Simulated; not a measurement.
**Relaxing a trial structure of CHAlSeZn**

The starting geometry of this gas-phase singlet was optimised with GFN2-xTB.

```xyz
5

C     0.4287    0.4296   -1.4413
Al    1.0358    0.5634    0.4020
Se    0.3238   -1.4205   -1.1760
Zn    0.0794   -1.4606    1.6111
H    -0.5046    0.8040   -1.8875
```

Task: Predict what becomes of its bonds when it is optimised with BLYP-D3(BJ)/def2-SVP.

Result: A bond breaks, giving a structure given below by its coordinates. Contacts that open: Al2–Zn4 (2.54 → 4.29 Å).

The energy falls by 0.34 eV over 15 steps:

```
step  E − E(last) (eV)
   1             0.338
   3             0.184
   4             0.072
   6             0.023
   7             0.019
   9             0.008
  10             0.002
  12             0.000
  13             0.000
  15             0.000
```

Final geometry (Å):

```json
{"atom": "C", "x (Å)": "0.2214", "y (Å)": "0.4844", "z (Å)": "-1.2980"}
{"atom": "Al", "x (Å)": "1.6919", "y (Å)": "1.1537", "z (Å)": "-0.0683"}
{"atom": "Se", "x (Å)": "0.5857", "y (Å)": "-1.2479", "z (Å)": "-0.8274"}
{"atom": "Zn", "x (Å)": "-0.4760", "y (Å)": "-2.1241", "z (Å)": "1.6507"}
{"atom": "H", "x (Å)": "-0.6600", "y (Å)": "0.6498", "z (Å)": "-1.9486"}
```

Frequencies at the end are all real (lowest 30 cm⁻¹). Run with an electronic-structure code, 90 s on 1 thread of Arm Neoverse N1, with other jobs on the host.
